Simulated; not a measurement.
The numbers below are computed, except where a source is named.
Species: the astatine ion At2+. Configuration: [Hg] 6p3 (the NIST ground configuration).

Level of theory: scalar-relativistic Kohn-Sham, PBE, spin-polarised, spherical densities, finite nucleus; open shells are filled with parallel spins first (spin-orbit coupling, left out, can overturn this in heavy ions); Fermi nuclear charge, rms radius 5.5391 fm; hard spherical wall at 3 bohr (a radial shooting solver on a logarithmic mesh with Libxc functionals).

Energy parts (eV):
| part | energy |
|---|---|
| total | -621980.12 |
| kinetic | 710349.12 |
| electron-nucleus | -1557721.53 |
| Hartree | 236582.73 |
| exchange-correlation | -11190.44 |

Orbitals (lengths in bohr, moments of r in powers of bohr; r(max) is where P^2 peaks):
orbital,occ.,eigenvalue (eV),<r>,<r^2>,r(max),<r^4>
1s up,1,-95863.51,0.01529,0.0003253,0.009303,2.954e-07
1s down,1,-95863.37,0.01529,0.0003253,0.009303,2.954e-07
2s up,1,-17386.42,0.06431,0.004911,0.05433,0.00004198
2s down,1,-17386.36,0.06431,0.004911,0.05433,0.00004198
2p up,3,-14794.65,0.05883,0.004236,0.04556,0.00003569
2p down,3,-14794.55,0.05883,0.004236,0.04556,0.00003569
3s up,1,-4247.580,0.1659,0.03151,0.1533,0.001496
3s down,1,-4247.500,0.1659,0.03151,0.1533,0.001496
3p up,3,-3511.859,0.1685,0.03294,0.1542,0.001698
3p down,3,-3511.769,0.1685,0.03294,0.1542,0.001698
3d up,5,-2794.047,0.1528,0.02731,0.1257,0.001304
3d down,5,-2793.962,0.1528,0.02731,0.1257,0.001304
4s up,1,-1005.949,0.3634,0.1489,0.3435,0.03186
4s down,1,-1005.813,0.3634,0.1489,0.3435,0.03186
4p up,3,-764.9186,0.3885,0.1714,0.3636,0.04313
4p down,3,-764.7748,0.3885,0.1714,0.3636,0.04311
4d up,5,-496.0226,0.4065,0.1905,0.3684,0.05665
4d down,5,-495.8606,0.4065,0.1904,0.3684,0.05661
4f up,7,-201.8644,0.4181,0.2076,0.3276,0.08141
4f down,7,-201.6830,0.4180,0.2075,0.3276,0.08128
5s up,1,-194.4936,0.7903,0.6991,0.7366,0.6974
5s down,1,-194.1100,0.7903,0.6990,0.7369,0.6960
5p up,3,-125.2717,0.8991,0.9103,0.8206,1.217
5p down,3,-124.8962,0.8978,0.9067,0.8211,1.201
5d up,5,-48.8191,1.127,1.448,0.9699,3.204
5d down,5,-48.0548,1.116,1.416,0.9684,3.050
6s up,1,-27.1929,1.682,3.075,1.669,11.88
6s down,1,-24.4088,1.670,3.037,1.649,11.66
6p up,3,-7.9630,1.799,3.510,1.871,15.15
6p down,0,-4.8238,1.794,3.494,1.861,15.06
5f up,0,12.5237,1.635,2.930,1.628,11.26
5f down,0,14.8561,1.611,2.854,1.563,10.80
6d up,0,21.4494,1.848,3.795,2.097,18.30
6d down,0,24.4112,1.858,3.825,2.098,18.47
7s up,0,53.7229,1.837,3.855,2.364,20.28
7s down,0,55.5492,1.846,3.886,2.366,20.52

The highest occupied level is 6p up at -7.963 eV. The pressure on the wall is 849 GPa. Spin moment in Bohr magnetons: 3. Summed over all electrons, <r^2> = 44.51 bohr^2, which gives a Langevin (diamagnetic) susceptibility term of -35.3 x 10^-6 cm^3/mol. The density falls to 0.001 e/bohr^3 at r = 2.87 bohr.

Run time: the calculation behind this took 0.31 s of wall time on one thread (processor not recorded).
